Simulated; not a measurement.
Reactions of AlClH₅NSi (`[AlH2][NH][SiH2]Cl`).

Isolated molecules relaxed with PBE0-D4/def2-TZVP; ΔE leaves out vibrations. CCSD(T)/CBS is the MP2 limit (def2-TZVPP, def2-QZVPP) plus CCSD(T) − MP2 in def2-TZVPP, frozen cores. This one scheme is used for every species. For Br, Se outer-core shells are correlated without core-valence functions, which leaves a few kJ/mol of doubt a bond. Scalar relativity is left out up to krypton. Each species was taken in one conformer, which may not be the lowest.

Order these by ΔE at CCSD(T)/CBS, lowest first. (An estimate is asked.)
A. `[AlH2][NH][SiH2]Cl` + `CCCNC` → `CNC[SiH2]Cl` + `CC[NH][AlH2]`
B. `[AlH2][NH][SiH2]Cl` + `N=C[SeH]` → `N=C([SeH])[SiH2]Cl` + `[NH2][AlH2]`
C. `[AlH2][NH][SiH2]Cl` + `CC(F)(F)Cl` → `C[SiH](Cl)[NH][AlH2]` + `FC(F)Cl`
D. `[AlH2][NH][SiH2]Cl` + `CC1C=COC1` → `[AlH2][CH]1C=COC1` + `CN[SiH2]Cl`
E. `[AlH2][NH][SiH2]Cl` + `[CH3][Al]([SH])[Br]` → `[CH3][AlH][NH][SiH2]Cl` + `[SH][AlH][Br]`
F. `[AlH2][NH][SiH2]Cl` + `BCBCl` → `BC[SiH2][NH][AlH2]` + `ClBCl`

C (-21.2 kJ/mol), E (+4.0 kJ/mol), F (+28.3 kJ/mol), B (+66.3 kJ/mol), A (+121.8 kJ/mol), D (+157.0 kJ/mol).

Largest T1 diagnostic: 0.013, for `[AlH2][CH]1C=COC1`.

Wall-clock times of runs on species here (4 to 16 atoms): PBE0-D4/def2-TZVPP single point (19 runs), 1.1 to 5.5 s each; CCSD(T)/def2-TZVPP single point (19 runs), 3.9 s to 19 min each. They ran on 2 to 4 threads of various AMD EPYC, Arm Neoverse and Intel Xeon processors (where recorded). Some hosts were shared, so the times are rough. The program was a development build.
